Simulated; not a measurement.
Reactions of CH4ClFOSn (`[OH][SnH]([F])[CH2]Cl`).

Computed with an electronic-structure code on PBE0-D4/def2-TZVP structures; ΔE is electronic, products minus reactants. CCSD(T)/CBS is the MP2 limit (def2-TZVPP, def2-QZVPP) plus CCSD(T) − MP2 in def2-TZVPP, frozen cores. This one scheme is used for every species, atoms too. Functionals use def2-TZVPP. B3LYP here is the variant with VWN-RPA as its local correlation; programs differ in this. No spin–orbit coupling; open shells (•) take unrestricted orbitals. Spin–orbit coupling would lower the free atoms: a little for C, Cl, F, O; strongly for Sn. Elements past krypton have def2 core potentials. For Sn outer-core shells are correlated without core-valence functions, so the limit isn't a true one: a few kJ/mol of doubt a bond, and 10 to 20 or more in all where bonds break to atoms. Each species was taken in one conformer, which may not be the lowest.

```
                                                                   reaction  B3LYP-D4 (kJ/mol)  PBE0-D4 (kJ/mol)  CCSD(T)/CBS(def2) (kJ/mol)
  `[OH][SnH]([F])[CH2]Cl` + dimethylamine → `C[N](C)[SnH]([OH])[F]` + `CCl`                -23               -19                         -26
                            `[OH][SnH]([F])[CH2]Cl` → `CCl` + `[OH][Sn][F]`                -89               -65                         -64
 `[OH][SnH]([F])[CH2]Cl` + `CB(C)CN` → `[CH3][SnH]([F])[CH2]Cl` + `CB(O)CN`                -97               -98                         -98
             `[OH][SnH]([F])[CH2]Cl` + `CBC` → `CB(C)CCl` + `[OH][SnH2][F]`                -30               -32                         -25
              `[OH][SnH]([F])[CH2]Cl` + NH₃ → `[NH2][SnH]([OH])[F]` + `CCl`                -29               -26                         -27
                `[OH][SnH]([F])[CH2]Cl` + H–F → `[OH][SnH]([F])[F]` + `CCl`                -85               -77                         -75
                 `[OH][SnH]([F])[CH2]Cl` + H₂ → `[CH3][SnH]([OH])[F]` + HCl               -102              -104                        -104
             `[OH][SnH]([F])[CH2]Cl` + CH₄ → `[CH3][SnH]([F])[CH2]Cl` + H₂O                 44                36                          36
`[OH][SnH]([F])[CH2]Cl` + `N[SiH2]C=O` → `N[SiH](C=O)CCl` + `[OH][SnH2][F]`                -22               -23                         -17
                  `[OH][SnH]([F])[CH2]Cl` → C• + Cl• + F• + 4 H• + O• + Sn•               2902              2909                        2965
```

Largest T1 diagnostic: 0.018, for `[OH][Sn][F]`.

Wall-clock times of runs on species here (2 to 15 atoms): PBE0-D4/def2-TZVPP single point (22 runs), 0.05 to 6 s each on 2 to 4 threads, plus one NVIDIA H100 GPU for 2 of the runs; CCSD(T)/def2-QZVPP single point (8 runs), 0.15 to 86 s each on 2 to 4 threads; MP2/def2-QZVPP single point (14 runs), 4.3 to 32 s each on 2 to 4 threads, plus one NVIDIA H100 GPU for 3 of the runs; PBE0-D4/def2-TZVP vibrational analysis (17 runs), 0.15 s to 3.2 min each on 2 to 4 threads. They ran on various AMD EPYC, Arm Neoverse and Intel Xeon processors (where recorded). Some hosts and some GPUs were shared, so the times are rough. The program was a development build.
